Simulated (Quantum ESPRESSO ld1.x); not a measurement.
The numbers below are computed, except where a source is named.
Species: Pu18+. Configuration: [Xe] 4f14 5d6 6s2 (not the ground configuration).

Code: ld1.x of Quantum ESPRESSO 7.5. Model: Dirac Kohn-Sham, BLYP, spin-unpolarised, spherical densities, point nucleus; open shells fill j = l - 1/2 first.

Energy parts (Ry):
part                      energy
total                  -59170.82
kinetic                 73600.59
electron-nucleus      -151632.04
Hartree                 19830.29
exchange-correlation     -969.66

Orbitals (lengths in bohr, moments of r in powers of bohr; r(max) is where P^2 peaks):
| orbital | occ. | eigenvalue (Ry) | <r^2> | r(max) | <r^4> |
|---|---|---|---|---|---|
| 1s1/2 | 2 | -9003.41 | 0.0002456 | 0.0078 | 1.739e-07 |
| 2s1/2 | 2 | -1718.08 | 0.003607 | 0.047 | 0.00002335 |
| 2p1/2 | 2 | -1658.31 | 0.002476 | 0.034 | 0.00001329 |
| 2p3/2 | 4 | -1344.75 | 0.003639 | 0.043 | 0.00002605 |
| 3s1/2 | 2 | -457.445 | 0.02335 | 0.132 | 0.0008292 |
| 3p1/2 | 2 | -430.402 | 0.02094 | 0.123 | 0.0007013 |
| 3p3/2 | 4 | -357.684 | 0.02703 | 0.141 | 0.001144 |
| 3d3/2 | 4 | -315.461 | 0.02022 | 0.108 | 0.0007193 |
| 3d5/2 | 6 | -300.893 | 0.02183 | 0.113 | 0.0008262 |
| 4s1/2 | 2 | -138.219 | 0.1075 | 0.294 | 0.01653 |
| 4p1/2 | 2 | -125.974 | 0.1069 | 0.290 | 0.01673 |
| 4p3/2 | 4 | -106.707 | 0.1336 | 0.327 | 0.02593 |
| 4d3/2 | 4 | -87.3855 | 0.1318 | 0.314 | 0.02666 |
| 4d5/2 | 6 | -83.8563 | 0.1401 | 0.321 | 0.03002 |
| 4f5/2 | 6 | -58.4561 | 0.1307 | 0.272 | 0.02985 |
| 4f7/2 | 8 | -57.5108 | 0.1346 | 0.276 | 0.03155 |
| 5s1/2 | 2 | -50.9522 | 0.4346 | 0.605 | 0.2603 |
| 5p1/2 | 2 | -45.9906 | 0.4630 | 0.614 | 0.2989 |
| 5p3/2 | 4 | -40.8767 | 0.5627 | 0.682 | 0.4386 |
| 5d3/2 | 4 | -33.3796 | 0.6499 | 0.721 | 0.5991 |
| 5d5/2 | 2 | -32.5244 | 0.6826 | 0.738 | 0.6595 |
| 6s1/2 | 2 | -25.1823 | 1.446 | 1.14 | 2.790 |

The highest occupied level is 6s1/2 at -342.62 eV. The density falls to 0.001 e/bohr^3 at r = 2.13 bohr.

Timing: the run behind this took 0.77 s of wall time on one thread (processor not recorded).
